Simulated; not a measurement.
Reaction (ligand exchange at a B–C bond): `CBC(C)F` + `NCF` → `CBNCF` + `CCF`

Isolated molecules relaxed with PBE0-D4/def2-TZVP; ΔE leaves out vibrations. CCSD(T)/CBS adds triple-zeta CCSD(T) − MP2 to the extrapolated MP2 energy (def2 sets, frozen cores). DFT in def2-TZVPP. Each species was taken in one conformer, which may not be the lowest.

Is it downhill or uphill in electronic energy at CCSD(T)/CBS, and by how much? (Best estimate.)

Computed: Downhill: ΔE = -1.40 eV.

What do these levels give: PBE0-D4, HF/def2-TZVPP, CCSD/def2-TZVPP, CCSD(T)/def2-TZVPP, HF/def2-QZVPP, MP2/def2-QZVPP? (An estimate is asked.)

The calculation gave: PBE0-D4 -1.38, HF/def2-TZVPP -1.44, CCSD/def2-TZVPP -1.43, CCSD(T)/def2-TZVPP -1.43, HF/def2-QZVPP -1.45, MP2/def2-QZVPP -1.43 eV.

Largest T1 diagnostic among the species: 0.012.

Wall times of runs on species here: CCSD(T)/def2-TZVPP single point (4 runs), 9.5 s to 2.9 min each. They ran on 2 to 4 threads of Arm Neoverse V1 or Arm Neoverse V2 (where recorded). Some shared hosts; development build.
